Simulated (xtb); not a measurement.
C5H6O2, SMILES O=CCC1=COC1. All values are semi-empirical tight-binding results from xtb (GFN2-xTB unless named), good for trends rather than for accurate numbers. Geometry: GFN2-xTB. The structure was generated by enumeration, and PubChem lists no compound with its InChIKey, so it may never have been made. One conformer was computed; it need not be the lowest.

Optimised geometry:

Bond lengths (Å): O1–C2 1.196, C2–C3 1.510, C2–H8 1.107, C3–C4 1.485, C3–H9 1.092, C3–H10 1.092, C4–C5 1.338, C4–C7 1.508, C5–O6 1.380, C5–H11 1.072, O6–C7 1.444, C7–H12 1.089, C7–H13 1.089. Angles (°): O1–C2–C3 125.3, O1–C2–H8 121.6, C3–C2–H8 113.1, C2–C3–C4 108.4, C2–C3–H9 108.9, C2–C3–H10 109.4, C4–C3–H9 109.2, C4–C3–H10 110.8, H9–C3–H10 110.1, C3–C4–C5 139.0, C3–C4–C7 133.6, C5–C4–C7 87.3, C4–C5–O6 97.0, C4–C5–H11 140.1, O6–C5–H11 122.9, C5–O6–C7 88.4, C4–C7–O6 87.2, C4–C7–H12 117.1, C4–C7–H13 116.8, O6–C7–H12 111.4, O6–C7–H13 111.5, H12–C7–H13 110.7.

```yaml
orbital_gap: 3.18 eV
dipole_moment: 2.00 D
zero_point_energy: 61.2 kcal/mol
G − E(el) at 298.15 K (modified RRHO): 41.3 kcal/mol
static polarisability (D4 model): 63.4 bohr³
solvation energy, GFN2-xTB/ALPB(water): -2.7 kcal/mol
solvation energy, GFN2-xTB/ALPB(acetonitrile): -7.2 kcal/mol
```

Computed IR lines (harmonic; lines under 4 % of the strongest left out, lines within 3 cm⁻¹ merged):
ν (cm⁻¹): 444 (w), 472 (w), 959 (w), 967 (m), 1058 (w), 1116 (w), 1162 (w), 1230 (m), 1289 (m), 1372 (w), 1794 (vs), 2768 (m), 2995 (w), 3003 (w), 3151 (w) (against the strongest line: vs over 80 %, s over 45 %, m over 15 %, w over 4 %, vw less)

Computed atomic charges and the Wiberg bond orders between heavy atoms:
charges (e) O1 -0.31, C2 0.22, C3 -0.09, C4 -0.04, C5 0.08, O6 -0.28, C7 0.07, H8 0.02, H9 0.07, H10 0.08, H11 0.05, H12 0.06, H13 0.06. Bond orders O1–C2 1.94, C2–C3 0.98, C3–C4 1.00, C4–C5 1.76, C5–O6 1.06, C4–C7 1.00, O6–C7 0.96.
